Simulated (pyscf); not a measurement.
Hydrogen shift: O=Ta(OH)(OH)–OH → O=Ta(OH)(OH)–OH

Gas phase, singlet surface, charge 0. Bonds broken: O3–H6. Bonds formed: O1–H6. Optimised with ωB97X-D3(BJ)/def2-SVP in PySCF.

Transition state (Å):

```xyz
8

O      0.4870     0.2615     0.7917
Ta    -0.5744     0.0881    -0.6661
O      0.8763    -0.7151    -1.3961
O     -1.0638     1.7355    -1.4879
O     -2.0755    -1.0587    -0.4198
H      1.1562    -0.3463    -0.1641
H     -0.7667     2.5881    -1.8106
H     -2.3918    -1.9027    -0.0925
```

One imaginary mode, 1943i cm⁻¹; descent along it reached the two sides named.

```csv
bond,change,reactant side (Å),saddle,product side
O3–H6,breaks,0.961,1.316,3.3
O1–H6,forms,3.3,1.316,0.961
```

Electronic energies relative to the reactant's lowest minimum found (kcal/mol):

```json
[
 {"level": "ωB97X-D3(BJ)/def2-TZVP", "barrier": "48.1", "reaction energy": "0.0", "reverse barrier": "48.1"},
 {"level": "PBE/def2-TZVP", "barrier": "41.4", "reaction energy": "0.0", "reverse barrier": "41.4"},
 {"level": "r²SCAN/def2-TZVP", "barrier": "44.2", "reaction energy": "0.0", "reverse barrier": "44.2"},
 {"level": "B3LYP-D3(BJ)/def2-TZVP", "barrier": "47.3", "reaction energy": "0.0", "reverse barrier": "47.3"},
 {"level": "PBE0-D3(BJ)/def2-TZVP", "barrier": "45.3", "reaction energy": "0.0", "reverse barrier": "45.3"},
 {"level": "M06-2X/def2-TZVP", "barrier": "48.1", "reaction energy": "0.0", "reverse barrier": "48.1"},
 {"level": "ωB97M-D3(BJ)/def2-TZVP", "barrier": "48.0", "reaction energy": "0.0", "reverse barrier": "48.0"},
 {"level": "HF/def2-TZVP", "barrier": "60.4", "reaction energy": "0.0", "reverse barrier": "60.4"}
]
```

With ωB97M-D3(BJ)/def2-TZVP energies and thermal terms (ideal gas, 1 atm, RRHO with modes under 100 cm⁻¹ raised to 100, one conformer, R ln 2 for chiral ones without a mode under 150 cm⁻¹), in kcal/mol:

```
T (K)   ΔH‡   ΔG‡   ΔH   ΔG
-----  ----  ----  ---  ---
298    45.3  45.4  0.0  0.0
600    44.6  45.7  0.0  0.0
900    44.1  46.4  0.0  0.0
1200   43.6  47.2  0.0  0.0
```

At the saddle there is also a short H–Ta contact that neither side keeps; the four-membered O–Ta–O–H ring brings the hydrogen close to the metal, which alone doesn't show that Ta assists the step. One saddle was located; it need not be the lowest between these sides. Elements past Kr carry the def2 core potentials, without spin-orbit coupling.
